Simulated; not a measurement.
Results of a calculation; reference values are marked as such.
Species: Lr+. Configuration: [Rn] 5f14 7s2. Level of theory: scalar-relativistic Kohn-Sham, BLYP, spin-polarised, spherical densities, finite nucleus; Fermi nuclear charge, rms radius 5.95 fm (estimated from 0.836 A^(1/3) + 0.57 fm) (a radial shooting solver on a logarithmic mesh with Libxc functionals).

Normalised radial functions P(r) = r R(r), r in bohr:

r	7s
0.0004884	0.0218
0.0005732	0.0240
0.0006673	0.0263
0.0007831	0.0288
0.000919	0.0314
0.001078	0.0342
0.001255	0.0369
0.001473	0.0398
0.001729	0.0426
0.002029	0.0453
0.002362	0.0476
0.002772	0.0496
0.003253	0.0509
0.003787	0.0514
0.004444	0.0509
0.005215	0.0488
0.00612	0.0450
0.007124	0.0393
0.00836	0.0310
0.009811	0.0200
0.01151	0.0065
0.0134	-0.0085
0.01573	-0.0258
0.01846	-0.0433
0.02166	-0.0591
0.02522	-0.0701
0.02959	-0.0747
0.03473	-0.0691
0.04043	-0.0525
0.04744	-0.0231
0.05567	0.0159
0.06533	0.0574
0.07606	0.0897
0.08925	0.1042
0.1047	0.0887
0.1229	0.0405
0.1431	-0.0267
0.1679	-0.0981
0.1971	-0.1401
0.2294	-0.1290
0.2692	-0.0571
0.3159	0.0543
0.3707	0.1581
0.4316	0.2005
0.5065	0.1547
0.5944	0.0243
0.6975	-0.1409
0.812	-0.2672
0.9529	-0.3133
1.118	-0.2475
1.312	-0.0842
1.528	0.1230
1.793	0.3456
2.104	0.5257
2.449	0.6277
2.874	0.6501
3.373	0.5926
3.958	0.4790
4.608	0.3492
5.407	0.2199
6.345	0.1192
7.446	0.0546
8.669	0.0219
10.17	0.0068

7s: eigenvalue -11.420 eV, 6 radial nodes at r = 0.0123, 0.0523, 0.135, 0.293, 0.609, 1.40 bohr, <r> = 3.18 bohr, 90 % of the charge inside 4.61 bohr.

Time and hardware: the calculation behind this needed 0.38 s (wall time) on one thread (processor not recorded).
